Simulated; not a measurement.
Reaction (formal exchange of groups at the Si–S bond): `CS[SiH2]BO` + `BC` → `BC[SiH2]BO` + CH₃SH

Gas-phase electronic energies from the program, PBE0-D4/def2-TZVP geometries. CBS: MP2 limit from def2 TZ/QZ plus the TZ coupled-cluster correction, frozen cores. This one scheme is used for every species. Functionals use def2-TZVPP. B3LYP here is the variant with VWN-RPA as its local correlation; programs differ in this. One conformer a species, not always the lowest.

Task: Is it downhill or uphill in electronic energy at CCSD(T)/CBS, and by how much? (An estimate is asked.)

Result: the program gave: Uphill: ΔE = +40.1 kJ/mol.

Task: What do these levels give: ωB97M-V, B2PLYP, PBE, r2SCAN, PBE0, B3LYP, HF/def2-TZVPP, SCS-MP2/def2-TZVPP, CCSD/def2-TZVPP, CCSD(T)/def2-TZVPP, MP2/def2-QZVPP, SCS-MP2/def2-QZVPP? (Estimate.)

Result: the program gave: ωB97M-V 37.7, B2PLYP 41.3, PBE 36.3, r2SCAN 39.5, PBE0 37.9, B3LYP 41.1, HF/def2-TZVPP 50.7, SCS-MP2/def2-TZVPP 41.4, CCSD/def2-TZVPP 38.1, CCSD(T)/def2-TZVPP 37.2, MP2/def2-QZVPP 41.7, SCS-MP2/def2-QZVPP 43.1 kJ/mol.

Largest T1 diagnostic among the species: 0.014.

In def2-TZVPP, CCSD(T) changes the Hartree–Fock value by −13.5 kJ/mol (the triples alone add −0.9 kJ/mol) and MP2 changes it by −10.5 kJ/mol.

Wall times of runs on species here (6 to 13 atoms): B97M-V/def2-TZVPP single point (2 runs), 0.9 to 3.1 s each; CCSD(T)/def2-TZVPP single point (4 runs), 1.4 s to 4 min each. They ran on 2 to 4 threads of various Arm Neoverse and Intel Xeon processors (where recorded). Some hosts were shared, and the program was a development build.
